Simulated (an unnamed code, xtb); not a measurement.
PBE-D3(BJ) against CCSD(T) for Zn(OH), multiplicity 2. Each level is taken at its own relaxed geometries (xtb for GFN2-xTB; the unnamed code for the rest; where no basis is named, def2-TZVP; correlated levels with the program's default frozen cores; DFT functionals carry a dispersion term only where D3 is named).

The structure compared is the lowest at CCSD(T) among those that both levels reach and that pass the checks made (modes over 15 cm⁻¹, clear bonding, no singlet with degenerate open orbitals and, where defined, T1 under 0.022 for singlets or 0.03 for open shells and <S²> within 0.1 of the pure value). Its geometry at PBE-D3(BJ):

```xyz
3

Zn    -0.8793    -0.7587    -0.7455
O      0.4633    -0.1067     0.3459
H      0.4159     0.8655     0.3997
```
Charge 0, spin multiplicity 2.

| quantity | GFN2-xTB | HF | PBE-D3(BJ) | MP2 | CCSD(T) |
|---|---|---|---|---|---|
| mean O–H bond (Å) | 0.956 | 0.939 | 0.975 | 0.964 | ? |
| mean O–Zn bond (Å) | 1.822 | 1.815 | 1.849 | 1.802 | ? |
| highest mode (cm⁻¹) | 3670 | 4190 | 3687 | 3847 | ? |
| harmonic zero-point energy (kcal/mol) | 6.53 | 7.78 | 7.08 | 7.33 | ? |

Estimate the withheld CCSD(T) values from the levels shown.


- mean O–H bond (Å), CCSD(T): 0.964
- mean O–Zn bond (Å), CCSD(T): 1.814
- highest mode (cm⁻¹), CCSD(T): 3827
- harmonic zero-point energy (kcal/mol), CCSD(T): 7.28

PBE-D3(BJ) − CCSD(T): mean O–H bond (Å) +0.010; mean O–Zn bond (Å) +0.035; highest mode (cm⁻¹) -140; harmonic zero-point energy (kcal/mol) -0.21.

The ab initio and DFT runs are unrestricted. Only some starts were tried; other isomers or loose complexes may lie lower. Modes are matched by rank, not by symmetry. 

CCSD(T) is a level with limits of its own, so these are differences from it and not errors. Atoms up to krypton are treated without relativity. Differences are taken before rounding.
Like structures have the same bonds, angles within 12° and torsions within 30°; open shells and d-metal species must also agree within 0.045 Å and 12 % in the top mode, and such a diatomic may not be both longer by over 0.015 Å and stiffer by over 3 % at one level, to screen out the grossest mismatches of electronic state.
The multiplicity was held at 2; other spin states were not compared, and one may lie lower.
GFN2-xTB: This xTB method has no spin polarisation; the multiplicity only sets the occupations.
MP2, CCSD(T): Frozen core orbitals: 6, fewer than the noble-gas cores hold.
Bonds are judged by distance (1.2 times the sum of covalent radii, 1.32 for bridging hydrogen, 1.5 where pieces are held stiffly; atoms across a flat four-ring of two O, N, S or halogen bridges, and doubly bridged s-block atoms, are not joined).
